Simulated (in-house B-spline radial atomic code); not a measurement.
Inner levels of livermorium as electrons are removed. A shift is the extra binding of the orbital against the neutral atom ([Rn] 5f14 6d10 7s2 7p4). The density at the nucleus is averaged over the nuclear charge. Computed with a radial B-spline atomic code at the basis-set limit: Dirac-Hartree-Fock, average of the configuration, finite nuclei.

For ions that NIST doesn't list, the configuration is carried over from the isoelectronic series.

```csv
ion,configuration,shift of 3p1/2 (eV),shift of 4f7/2 (eV),shift of 2p3/2 (eV),radius of 3p1/2 (bohr),radius of 4f7/2 (bohr),radius of 2p3/2 (bohr),Σ<r²> (bohr²),change of density at nucleus (bohr⁻³)
Lv55+,[Kr] 4d10 4f14 5s1,2336.58,2196.98,2393.57,0.09178,0.23105,0.042788,2.4225,-108979
Lv56+,[Kr] 4d10 4f14,2414.27,2267.1,2475.43,0.091763,0.2305,0.042784,2.2435,-198969
Lv57+,[Kr] 4d10 4f13,2529.14,2364.28,2590.56,0.091742,0.22893,0.042785,2.1632,-194767
Lv58+,[Kr] 4d10 4f12,2645.4,2462.47,2707.16,0.09172,0.22739,0.042787,2.0848,-190454
Lv59+,[Kr] 4d10 4f11,2763.04,2561.67,2825.22,0.091697,0.22586,0.042788,2.0084,-186031
Lv60+,[Kr] 4d10 4f10,2882.06,2661.88,2944.74,0.091673,0.22437,0.042789,1.9339,-181497
Lv61+,[Kr] 4d10 4f9,3002.44,2763.1,3065.73,0.091648,0.2229,0.04279,1.8613,-176854
Lv62+,[Kr] 4d10 4f8,3124.19,2865.32,3188.17,0.091622,0.22145,0.042791,1.7903,-172097
Lv63+,[Kr] 4d10 4f7,3247.3,2968.54,3312.08,0.091594,0.22002,0.042792,1.7211,-167233
Lv64+,[Kr] 4d10 4f6,3371.77,3072.76,3437.44,0.091566,0.21862,0.042793,1.6535,-162254
Lv65+,[Kr] 4d10 4f5,3497.59,3177.98,3564.26,0.091536,0.21724,0.042794,1.5875,-157166
Lv66+,[Kr] 4d10 4f4,3624.76,3284.19,3692.54,0.091505,0.21588,0.042795,1.523,-151967
```

Run times: 13 timed runs behind this took 0.54 to 2.6 s of wall time each (median 0.89 s), on one thread (processor not recorded).
